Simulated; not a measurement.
Reactions of CdClH3OSi, SMILES `[SiH3][O][Cd][Cl]`.

Computed with an electronic-structure code on PBE0-D4/def2-TZVP structures; ΔE is electronic, products minus reactants. CBS: MP2 limit from def2 TZ/QZ plus the TZ coupled-cluster correction, frozen cores. This one scheme is used for every species. def2 core potentials past Kr. For Br, Cd, Sc, V outer-core shells are correlated without core-valence functions, which leaves a few kJ/mol of doubt a bond. Scalar relativity is left out up to krypton. One conformer a species, not always the lowest.

| reaction | HF/CBS(def2) (kcal/mol) | CCSD(T)/CBS(def2) (kcal/mol) |
| --- | --- | --- |
| `[SiH3][O][Cd][Cl]` + `[NH2][V](=[O])([OH])[OH]` → `[NH2][Cd][O][SiH3]` + `[O]=[V]([OH])([OH])[Cl]` | 16.8 | 9.3 |
| `[SiH3][O][Cd][Cl]` + `O[SiH](S)Cl` → `[SiH3]O[SiH](S)Cl` + `[OH][Cd][Cl]` | 2.2 | 0.6 |
| `[SiH3][O][Cd][Cl]` + `C[O][Al]([OH])[OH]` → `C[O][Al]([OH])[O][SiH3]` + `[OH][Cd][Cl]` | -0.3 | -0.7 |
| `[SiH3][O][Cd][Cl]` + NH₃ → `[NH2][Cd][O][SiH3]` + HCl | 38.3 | 30.3 |
| `[SiH3][O][Cd][Cl]` + `C[O][AlH][Br]` → `[SiH3][O][AlH][Br]` + `C[O][Cd][Cl]` | 2.1 | 1.6 |
| `[SiH3][O][Cd][Cl]` + H–F → `[F][Cd][O][SiH3]` + HCl | 22.7 | 21.9 |
| `[SiH3][O][Cd][Cl]` + H₂O → `[OH][Cd][Cl]` + `O[SiH3]` | 6.7 | 5.6 |
| `[SiH3][O][Cd][Cl]` + `FBOCF` → `[F][Cd][Cl]` + `FCOBO[SiH3]` | -0.3 | 0.2 |
| `[SiH3][O][Cd][Cl]` + `C[O][Sc]([Cl])[O][SiH3]` → `[SiH3][O][Sc]([Cl])[O][SiH3]` + `C[O][Cd][Cl]` | 3.8 | 3.3 |

Largest T1 diagnostic: 0.033, for `[NH2][V](=[O])([OH])[OH]`, so its coupled-cluster energy is less sure.

Wall times of runs on species here (2 to 13 atoms): PBE0-D4/def2-TZVP relaxation (23 runs), 0.65 s to 4.2 min each on 2 to 4 threads, plus one NVIDIA H100 GPU for 3 of the runs; PBE0-D4/def2-TZVP vibrational analysis (22 runs), 0.8 s to 4.3 min each on 2 to 4 threads, plus one NVIDIA H100 GPU for 3 of the runs. They ran on various AMD EPYC, Arm Neoverse and Intel Xeon processors (where recorded). Some hosts and some GPUs were shared with other jobs. The program was a development build.
